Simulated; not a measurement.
Results of a calculation; reference values are marked as such.
Problem. Numerical settings for neutral radium, [Rn] 7s2. Code: a radial shooting solver on a logarithmic mesh with Libxc functionals. Model: scalar-relativistic Kohn-Sham, SCAN, spin-unpolarised, spherical densities, finite nucleus; meta-GGA in the generalised Kohn-Sham scheme; Fermi nuclear charge, rms radius 5.7211 fm. The defaults (mesh step 0.008 in ln r, mesh end at 40 bohr or more with all orbitals vanishing there, Anderson mixing 0.5 over 9 steps, residual threshold near 1e-9 with the energy settled to 1e-9 hartree or 1e-11 of itself, here a cap of 51 iterations) give E = -24966.774 hartree and 7s at -3.355 eV in 29 iterations. Run on one thread of a shared host, so times are rough (Arm Neoverse N1): 0.39 s of CPU time, 0.39 s wall, 29 iterations on 2440 mesh points. One setting is changed at a time: mesh step in ln r 0.003; mesh step in ln r 0.12; mesh step in ln r 0.05; mesh end (bohr) 12; mesh end (bohr) 8; residual threshold 1e-05; residual threshold 0.001; mixing 1; linear mixing, mixing 0.2; linear mixing, mixing 0.8; mixing history 3; iteration cap 5. Which runs fail to converge, and which converge to a wrong energy?

Solution. Not converged within the cap: mesh step in ln r 0.003; mesh step in ln r 0.12; mesh end (bohr) 12; mesh end (bohr) 8; linear mixing, mixing 0.2; linear mixing, mixing 0.8; iteration cap 5. Settings that end as converged yet miss the energy by more than 1 mhartree: mesh step in ln r 0.05 (-0.147 hartree).
